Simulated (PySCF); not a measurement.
Geometry:
```csv
atom,x (Å),y (Å),z (Å)
In1,0.007,0.027,-1.698
N2,0.001,-0.031,0.718
C3,0.993,0.534,1.408
C4,1.014,0.555,2.799
C5,-0.040,-0.037,3.490
C6,-1.073,-0.628,2.766
C7,-1.010,-0.601,1.376
H8,1.800,0.978,0.818
H9,1.845,1.027,3.326
H10,-0.056,-0.040,4.583
H11,-1.917,-1.106,3.265
H12,-1.791,-1.057,0.761
C13,2.185,0.077,-1.902
H14,2.475,-0.123,-2.946
H15,2.661,-0.695,-1.276
H16,2.605,1.058,-1.629
C17,-1.111,1.888,-1.934
H18,-2.098,1.821,-1.450
H19,-1.276,2.112,-3.000
H20,-0.567,2.739,-1.493
C21,-1.058,-1.866,-1.962
H22,-2.129,-1.772,-1.719
H23,-0.625,-2.660,-1.332
H24,-0.990,-2.202,-3.009
```

Fast rotation and ring inversion assumed for equivalent nuclei, a single conformation, scalar relativity only through the core potential, isolated molecule. NMR shieldings at KT2/pcSseg-1 (def2-TZVP on In)/GIAO; geometry from PBE0-D3(BJ)/def2-SVP; PySCF 2.14.0 with density-fitted response routines.

Referencing at the same level of theory: TMS for ¹³C and ¹H; NH3 for ¹⁵N.

```csv
atoms,nucleus,count,δ (ppm)
H8/H12,¹H,2,8.40
C4/C6,¹³C,2,120.2
H14/H15/H16/H18/H19/H20/H22/H23/H24,¹H,9,-0.22
N2,¹⁵N,1,303.6
H9/H11,¹H,2,7.11
C3/C7,¹³C,2,?
C13/C17/C21,¹³C,3,-8.8
C5,¹³C,1,?
H10,¹H,1,?
```

Estimate the values marked ?.

## Answers


- C3/C7: 143.3 ppm, carbon bonded to C, N, H
- C5: 131.7 ppm, carbon bonded to 2 C, H
- H10: 7.51 ppm, hydrogen on a carbon bonded to 2 C

In is described by an effective core potential, so it has no shielding of its own here; spin–orbit effects on the atoms bonded to it, which can be large, are absent, and the values of these neighbours are rough. Shifts are as computed, not scaled to solution data. Of 1309 compounds with measured shifts, 239 miss one by over three times the rms of a fit or turn the order of signals round; such compounds aren't used in these exercises. Experimental scales use liquid or dissolved standards, which lie at an offset from isolated NH3 (liquid NH3: subtract about 20 ppm). Unscaled 15N shifts of sp2 nitrogen come out 20 to 40 ppm too high even then.

Time and hardware: the KT2/pcSseg-1 In:def2-TZVP NMR shielding run behind this (24 atoms in its input) took 1.7 min of wall time on one thread of Intel Xeon Platinum 8581C, with a peak memory of 1.4 GiB. The host was shared with other jobs.
